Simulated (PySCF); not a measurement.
# Hs⁶²⁺: ionisation energy

Hs⁶²⁺ [Kr] 4d10 (1S) → Hs⁶³⁺ [Kr] 4d9 (2D), as a difference of total energies. All numbers are calculated (PySCF 2.14, the spin-free X2C one-electron Hamiltonian (Gaussian nucleus), in an even-tempered Gaussian basis (18 s from 10 bohr⁻², ratio 2.5; 14 p from 13 bohr⁻², ratio 2.5; 8 d from 13 bohr⁻², ratio 2.5; 4 f from 62 bohr⁻², ratio 2.7; 3 g from 93 bohr⁻², ratio 2.7)). Correlated levels: outer shells: [Ar] 3d10 frozen; virtual orbitals above 40 to 60 times the deepest correlated orbital energy dropped. The calculations carry no spin-orbit coupling.

```csv
method,ionisation energy (eV)
UHF,4391.9
LDA,4391.2
PBE,4391.3
PBE0,4392.1
r2SCAN,4393.0
MP2 (outer shells),4392.4
SCS-MP2 (outer shells),4392.3
```

A first-order spin-orbit estimate (lowest level to lowest level, LS coupling) adds -49.283 eV.

Breit and QED terms and the two-electron picture change are absent.

For comparison: 4339 ± 15 eV (theoretical estimate listed by NIST; NIST Atomic Spectra Database, ionization energies).
